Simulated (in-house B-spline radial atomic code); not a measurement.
Ionising Ac+ with different functionals

Computed with a B-spline radial code for spherical atoms: four-component Dirac-Coulomb Hamiltonian, Fermi nucleus of rms radius 5.66974 fm, spin-restricted, spherical fractional occupations for the functionals, and exact exchange of hybrids averaged over the configuration. The ionisation energy is the difference of two self-consistent energies, [Rn] 7s2 → [Rn] 7s1, without Breit or QED terms; ε is the level of the shell that loses the electron (mean over j).

```tsv
method	rung	ΔSCF (eV)	-ε(7s) (eV)
PBE0	global hybrid	11.73	9.81
CAM-B3LYP	range-separated hybrid	11.72	10.71
wB97X	range-separated hybrid	?	?
HSE06	range-separated hybrid	?	?
```

Task: What does HSE06 give?

Result: ΔSCF 11.79 eV, and -ε(7s) = 9.51 eV.

Task: What does wB97X give?

Result: ΔSCF 11.73 eV, and -ε(7s) = 11.53 eV.

Task: Among the functionals, which spreads more, the ΔSCF values or the orbital energies?

Result: The orbital energies: ΔSCF values span about 0.07 eV and the orbital energies 2.02 eV; here energy differences depend much less on the functional than eigenvalues do.

Task: How do they compare with the NIST value?

Result: NIST lists 11.75 eV ± 0.03 (semi-empirical, ground level to ground level). Errors run from -0.03 to +0.04 eV; all lie within about twice that uncertainty, so the table can't rank the methods.

Time and hardware: 4 timed runs behind this needed 3.5 to 19 s of wall time each, on one thread (processor not recorded).
